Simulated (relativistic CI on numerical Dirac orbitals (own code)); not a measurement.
Computed by Dirac-Coulomb-Breit CI, orbitals from a KLI potential per configuration, model QED (radiative potential, 1s self-energy scaled to tabulated hydrogen-like ionisation energies), unscaled Slater integrals (own radial code, finite nucleus).

The strongest absorption lines from the ground level of an ion, among the configurations computed and to levels below about 1130 eV (vacuum wavelength in nm, gf): 1.1034 (1.4), 1.1070 (0.67), 2.7166 (4.8), 2.7435 (5.7), 2.7455 (8.8), 2.7825 (0.8), 3.3918 (0.83), 3.3965 (1).

(1) Which ion is it?
A. Mt⁶⁴⁺
B. Es⁵⁴⁺
C. Ac⁴⁴⁺
D. Rf⁵⁹⁺

## Answers

(1) B. Es⁵⁴⁺ has 45 electrons and the ground level 4s²4p⁶4d⁹ ²D5/2; the strongest line goes to 4s²4p⁶4d⁸4f ²F°7/2. The pattern of lines fixes the number of electrons, and along that sequence the line energies rise steadily with the charge (about as its square where n changes within one kind of shell, about linearly where n is kept but much faster in heavy ions where fine structure, which grows about as Z⁴, sets the gap, and irregularly where shells cross), which fixes Z. Configurations outside the model, such as inner-shell arrays, can give stronger lines. At this charge energies of transitions that change n are usually good to better than 1 %, and those within a shell (Δn = 0) to a few per cent.

LS names give the leading component of a level, which can be under half, so a name can repeat, a term be missing and a line seem to break the LS rules.

The run behind this took 1.2 s of wall time on one thread of Arm Neoverse N1. The host was shared with other jobs, which can slow a run.
